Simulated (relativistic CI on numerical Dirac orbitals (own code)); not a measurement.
## Rg IV: what numerical and physical settings do to a radial Dirac CI calculation

Reference input:

```
atom Rg  Z=111  charge=3  electrons=108
nucleus A=282  rms_radius_fm=6.0522
hamiltonian dirac-coulomb  breit=on  qed=on  c_scale=1
orbitals kli  potential=per-configuration
slater_scale 1
correlation none
mixing on
grid step=0.0125 r_max=80.9
scf mixing=0.4 start=green max_iterations=150 tolerance=2e-08 node_fill=0.05
configurations
  [Rn] 5f14 6d6 7s2
  [Rn] 5f14 6d7 7s
  [Rn] 5f14 6d8
  [Rn] 5f14 6d7 7p
  [Rn] 5f14 6d7 7d
end
```

Computed lowest total energy -46036.68069 Ha, first excitation 516.7 cm⁻¹, 65 SCF steps. Runs with settings changed; * marks those that are bad on purpose (the QED terms keep the true α when c is scaled):

| Changed | Outcome | Lowest level | ΔE (Ha) | First excitation (cm⁻¹) | SCF steps | Message |
| --- | --- | --- | --- | --- | --- | --- |
| node fill of the KLI weights 0.5 | converged | 6d7.7s 3P_2 | 0.0121 | 1469.6 | 65 |  |
| SCF mixing 0.7 | converged | 6d7.7s 3P_2 | 7.49e-10 | 516.7 | 60 |  |
| iteration limit 20 | converged | 6d7.7s 3P_2 | 0 | 516.7 | 65 |  |
| Breit term off | converged | 6d7.7s 3P_2 | -76.9 | 426.8 | 65 |  |
| speed of light × 0.2 * | not converged |  |  |  | 1 | SCF of 1s2 2s2 2p6 3s2 3p6 3d10 4s2 4p6 4d10 4f14 5s2 5p6 5d10 5f14 6s2 6p6 6d6 7s2 stopped: an orbital could not be found |
| node fill of the KLI weights 5 * | converged | 6d8 3F_4 | 1.1 | 2013.0 | 71 |  |

With so few configurations and no correlation the model can put configurations in the wrong order.
